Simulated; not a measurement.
Reaction: BSiH4 (SMILES B[SiH2], doublet) → BSiH4 (SMILES [BH][SiH3], doublet)
Each species at its own B3LYP-D3(BJ)/def2-TZVP minimum.

Wanted: isomerisation energy (0 K, harmonic B3LYP-D3(BJ) zero-point energies), in kcal/mol. Radicals and triplets start from unrestricted determinants; spin-orbit coupling is neglected. CBS(X,Y): correlation extrapolated as X^-3, Hartree-Fock from the larger set. A bracket is a step between two methods taken in the basis named. Functionals run without relativity, which enters their misses. Double hybrids freeze cores in their MP2 part. '+ core + X2C': CCSD(T) terms for core correlation (cc-pwCVTZ, 1s frozen past Ne) and scalar relativity (cc-pVTZ-DK).

CCSD(T)/CBS(cc-pV(T+d)Z,cc-pV(Q+d)Z) + [CCSDT(Q) - CCSD(T)]/cc-pV(T+d)Z + core + X2C gives 22.2 kcal/mol.

**Question.** How far off this value is PBE/def2-TZVPD, in which direction, and which of these levels come nearer: r2SCAN/def2-TZVPD, B3LYP/def2-TZVPD, PBE0/def2-TZVPD, B2PLYP/def2-TZVPD, CCSD(T)/CBS(cc-pV(T+d)Z,cc-pV(Q+d)Z) + core + X2C?

**Answer.** PBE gives 25.0 kcal/mol, 2.8 kcal/mol above it. Differences of the others: r2SCAN/def2-TZVPD 0.9; B3LYP/def2-TZVPD 1.1; PBE0/def2-TZVPD 1.5; B2PLYP/def2-TZVPD 0.7; CCSD(T)/CBS(cc-pV(T+d)Z,cc-pV(Q+d)Z) + core + X2C 0.0 kcal/mol. Nearer than PBE: r2SCAN/def2-TZVPD, B3LYP/def2-TZVPD, PBE0/def2-TZVPD, B2PLYP/def2-TZVPD, CCSD(T)/CBS(cc-pV(T+d)Z,cc-pV(Q+d)Z) + core + X2C.
